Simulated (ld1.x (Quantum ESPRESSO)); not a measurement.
PBE ultrasoft dataset for ruthenium (Ru), scalar-relativistic all-electron reference.

Ru, ultrasoft, made with ld1.x (Quantum ESPRESSO) 7.5 (PBE, scalar-relativistic). Core [Ar] 3d10, reference 4s2 4p6 4d8 5s0 5p0. Waves: 4s (bound): rcut 1.35, rcutus 1.45 bohr; 5s (bound, empty): rcut 1.35, rcutus 1.45 bohr; 4p (bound): rcut 1.50, rcutus 1.90 bohr; 5p (bound, empty): rcut 1.50, rcutus 1.90 bohr; 4d (bound): rcut 1.85, rcutus 2.35 bohr; 4d channel at 3.45 Ry: rcut 1.85, rcutus 2.35 bohr. Local part: all-electron potential smoothed inside 2.20 bohr (lloc = -1). Core correction: Bessel-smoothed model core, default radius (core density twice the valence density). Augmentation charge: PSQ, inside the norm-conserving radii.

**Question.** Is a potential produced?

**Answer.** No. ld1.x (Quantum ESPRESSO) 7.5 stopped with "chargeps: negative rho": the spherical valence density built from the smooth waves and the augmentation charge turned negative at some radius.

Time and hardware: the run behind this lasted 0.14 s of wall time on one thread (processor not recorded).
